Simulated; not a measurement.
Polarisability of the sulfur ion S4+, [Ne] 3s2, at imaginary frequency. Calculated with a radial shooting solver on a logarithmic mesh with Libxc functionals: non-relativistic Kohn-Sham, LDA (Slater exchange, Perdew-Wang correlation), spin-unpolarised, spherical densities, point nucleus. Response by self-consistent Sternheimer equations with the Hartree and adiabatic LDA kernel.

w (hartree),alpha1(iw) (bohr^3),alpha2(iw) (bohr^5)
0.00266,4.117,6.185
0.0143,4.115,6.184
0.0360,4.102,6.179
0.0697,4.061,6.162
0.118,3.959,6.118
0.186,3.749,6.022
0.280,3.368,5.828
0.413,2.784,5.460
0.605,2.052,4.822
0.892,1.326,3.852
1.35,0.7577,2.643
2.12,0.3930,1.486
3.59,0.1905,0.6569
6.94,0.08358,0.2124
17.5,0.02327,0.03988

Static values: alpha1 = 4.117 bohr^3 (0.6101 angstrom^3; uncoupled 6.932), alpha2 = 6.185 bohr^5, alpha3 = 15.04 bohr^7. C6 = 7.859, C8 = 77.75, triple-dipole C9 = 23.65 atomic units. One-pole (London) frequency 4 C6 / (3 alpha1^2) = 0.618 hartree, against 2.421 for minus the highest occupied eigenvalue. The dipole shielding factor is 0.750, as the force sum rule N/Z = 0.750 demands.

Timing: the run behind this took 0.16 s of wall time on one thread (processor not recorded).
